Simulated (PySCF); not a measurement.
One change at a time: excitation energies

Computed with TDDFT PBE0/def2-SVPD, vertical, gas phase, core orbitals frozen in the response (PySCF). Geometries: GFN2-xTB; one conformer of each isolated species. Triplets are in the Tamm–Dancoff approximation.

Parent: `C=C[SiH2][C@@H](Cl)CF`, with lowest singlet excitation energy 6.33 eV, LUMO energy -0.71 eV, HOMO energy -8.00 eV, mean static polarisability 89.3 au, lowest triplet energy 4.29 eV, S1–T1 gap 2.04 eV. Its spectrum: 6.33 eV (f 0.042); 6.62 eV (f 0.018); 6.73 eV (f 0.044); 7.15 eV (f 0.002); 7.24 eV (f 0.007).

Shifts from the parent:

```
                       change                       SMILES  Δ S1 (eV)  Δ LUMO (eV)  Δ HOMO (eV)  Δ α (au)  Δ T1 (eV)  Δ S1−T1 (eV)
             F replaced by Cl       C=C[SiH2][C@@H](Cl)CCl      +0.01         0.00        +0.01     +12.4      -0.01         +0.01
ring closed by a new C-C bond        FC[C@]1(Cl)C=C[SiH2]1      -0.75        -0.20        +0.13      -4.0      -0.02         -0.73
ring closed by a new C-C bond  C=C1[SiH2][C@@H](Cl)[C@H]1F      -0.91        -0.48        +0.15      -2.5      -0.30         -0.61
```

Q: Predict the same shifts for this change: C replaced by Si (`C=C[SiH2][Si@H](Cl)CF`).

A: Δ lowest singlet excitation energy -0.53 eV, Δ LUMO energy -0.18 eV, Δ HOMO energy +0.23 eV, Δ mean static polarisability +18.1 au, Δ lowest triplet energy -0.08 eV, Δ S1–T1 gap -0.45 eV. Spectrum: 214 nm (f 0.066); 201 nm (f 0.046); 192 nm (f 0.046); 192 nm (f 0.089); 184 nm (f 0.092). S1 falls most with ring closed by a new C-C bond (-0.91 eV), and none raises it by more than 0.03 eV. S1 is simply the lowest singlet of each species and needn't be the same kind of state throughout. Over these 4 changes the shifts of S1 and of the HOMO–LUMO gap correlate with r = 0.93.

Lowest levels of each derivative:
- `C=C[SiH2][Si@H](Cl)CF`: 5.80 eV (f 0.066); 6.17 eV (f 0.046); 6.44 eV (f 0.046)
- `C=C[SiH2][C@@H](Cl)CCl`: 6.34 eV (f 0.040); 6.59 eV (f 0.011); 6.66 eV (f 0.036)
- `FC[C@]1(Cl)C=C[SiH2]1`: 5.58 eV (f 0.002); 6.13 eV (f 0.011); 6.44 eV (f 0.011)
- `C=C1[SiH2][C@@H](Cl)[C@H]1F`: 5.41 eV (f 0.007); 5.94 eV (f 0.002); 6.10 eV (f 0.019)

Time and hardware: 5 timed runs behind this (TDDFT PBE0/def2-SVPD; inputs of 13 to 15 atoms) took 63 to 90 s of wall time each (median 78 s), on one thread of Arm Neoverse N1. The hosts were shared with other jobs.
